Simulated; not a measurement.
Bi+, 82 electrons, occupied as [Xe] 4f14 5d10 6s1.5 6p2 6d0.5 (fractional occupations, a model configuration). Method: non-relativistic Kohn-Sham, r2SCAN, spin-unpolarised, spherical densities, point nucleus; meta-GGA in the generalised Kohn-Sham scheme; relativity is left out, which matters for an element this heavy; computed with a radial shooting solver on a logarithmic mesh with Libxc functionals.

Radial electron density D(r) = 4 pi r^2 rho(r):

| r (bohr) | D(r) (e/bohr) |
|---|---|
| 0.003062 | 29.15 |
| 0.004217 | 45.68 |
| 0.005854 | 67.25 |
| 0.008062 | 89.05 |
| 0.01119 | 104.5 |
| 0.01541 | 106.2 |
| 0.0214 | 99.29 |
| 0.02946 | 104.3 |
| 0.0409 | 132.5 |
| 0.05678 | 151.2 |
| 0.07819 | 133.7 |
| 0.1085 | 129.4 |
| 0.1495 | 142.5 |
| 0.2075 | 102.6 |
| 0.2858 | 88.87 |
| 0.3967 | 95.46 |
| 0.5463 | 49.15 |
| 0.7584 | 26.82 |
| 1.044 | 21.78 |
| 1.45 | 9.595 |
| 1.997 | 3.539 |
| 2.772 | 1.702 |
| 3.848 | 0.6081 |
| 5.299 | 0.1560 |
| 7.355 | 0.03859 |
| 10.13 | 0.005731 |
| 14.06 | 0.0002385 |

D(r) has 4 maxima, at r = 0.0136, 0.0563, 0.142, 0.358 bohr, and minima at 0.0236, 0.0955, 0.258 bohr, inside which lie 1.93, 11.48, 30.60 electrons.

Cost: the run behind this took 0.12 s (wall time) on one thread of Arm Neoverse V2. The host was shared with other jobs.
